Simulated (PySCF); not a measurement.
In(F)2(Cl)(SH2) (ClF₂H₂InS), SMILES S.[F][In]([F])[Cl] (of its parts, which are bonded in the computed structure), neutral, multiplicity 1.

Geometry optimised at PBE0-D3(BJ)/def2-SVP. The structure was generated by enumeration; whether it is a known compound was not checked. The def2 effective core potentials stand for the cores of In; spin–orbit coupling is left out.

Calculation: ωB97X/def2-TZVP in PySCF.

Symmetry labels are those of the subgroup Cs that the program uses (full group Cs).

Question: List the valence orbital energies around the gap with their symmetry. (Estimate from the structure and the level; the computed values follow.)

Answer: 
```tsv
orbital	symmetry	energy (eV)
HOMO−7	A'	-13.73
HOMO−6	A'	-13.63
HOMO−5	A"	-13.14
HOMO−4	A"	-13.02
HOMO−3	A'	-12.62
HOMO−2	A'	-12.14
HOMO−1	A"	-11.74
HOMO	A'	-11.70
LUMO	A'	-0.29
LUMO+1	A"	1.31
LUMO+2	A'	1.60
LUMO+3	A'	1.77
```
